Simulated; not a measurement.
`FC(F)([SiH3])Cl` + `N=C(N)[SeH]` → `N=C(N)[Se][SiH3]` + `FC(F)Cl`  (ligand exchange at the Si–C bond)

Calculated with an electronic-structure code (gas phase, PBE0-D4/def2-TZVP geometries, no zero-point term in ΔE). CBS: MP2 limit from def2 TZ/QZ plus the TZ coupled-cluster correction, frozen cores. Functionals use def2-TZVPP. B3LYP here is the variant with VWN-RPA as its local correlation; programs differ in this. For Se outer-core shells are correlated without core-valence functions, which leaves a few kJ/mol of doubt a bond. Scalar relativity is left out up to krypton. One conformer a species, not always the lowest.

| level | ΔE (kJ/mol) | difference from CCSD(T)/CBS |
| --- | --- | --- |
| PBE-D4 | -85.2 | 3.5 |
| r2SCAN-D4 | -86.1 | 2.6 |
| PBE0-D4 | -91.8 | -3.1 |
| B3LYP-D4 | -84.3 | 4.4 |
| ωB97X-V | -84.3 | 4.4 |
| ωB97M-V | -84.2 | 4.5 |
| B2PLYP | -86.0 | 2.7 |
| PBE | -83.5 | 5.2 |
| r2SCAN | -85.5 | 3.2 |
| PBE0 | -90.1 | -1.4 |
| B3LYP | -81.5 | 7.2 |
| HF/def2-TZVPP | -92.5 | -3.8 |
| MP2/def2-TZVPP | -94.8 | -6.1 |
| SCS-MP2/def2-TZVPP | -90.5 | -1.8 |
| CCSD/def2-TZVPP | -88.0 | 0.7 |
| CCSD(T)/def2-TZVPP | -87.9 | 0.8 |
| HF/def2-QZVPP | -91.9 | -3.2 |
| MP2/def2-QZVPP | -95.0 | -6.3 |
| SCS-MP2/def2-QZVPP | -90.7 | -2.0 |
| HF/CBS(def2) | -91.8 | -3.1 |
| MP2/CBS(def2) | -95.5 | -6.8 |
| CCSD/CBS(def2) | -88.8 | -0.1 |
| CCSD(T)/CBS | -88.7 | 0 |

Largest T1 diagnostic among the species: 0.013.

From PBE to PBE0 (25 % exact exchange), in def2-TZVPP and without D4, ΔE moves by −6.6 kJ/mol.

CCSD(T)/CBS has its own doubt, a few kJ/mol and more with outer-core shells, so smaller differences from it don't rank the levels.

Wall-clock times of runs on species here (5 to 11 atoms): PBE-D4/def2-TZVPP single point (4 runs), 1.6 to 11 s each; r2SCAN-D4/def2-TZVPP single point (4 runs), 3.5 to 17 s each; MP2/def2-QZVPP single point (4 runs), 8.5 to 68 s each; CCSD(T)/def2-TZVPP single point (4 runs), 12 s to 7 min each. They ran on 2 to 4 threads of Arm Neoverse V1 or Intel Xeon at 2.5 GHz (where recorded). Some hosts were shared with other jobs. The program was a development build.
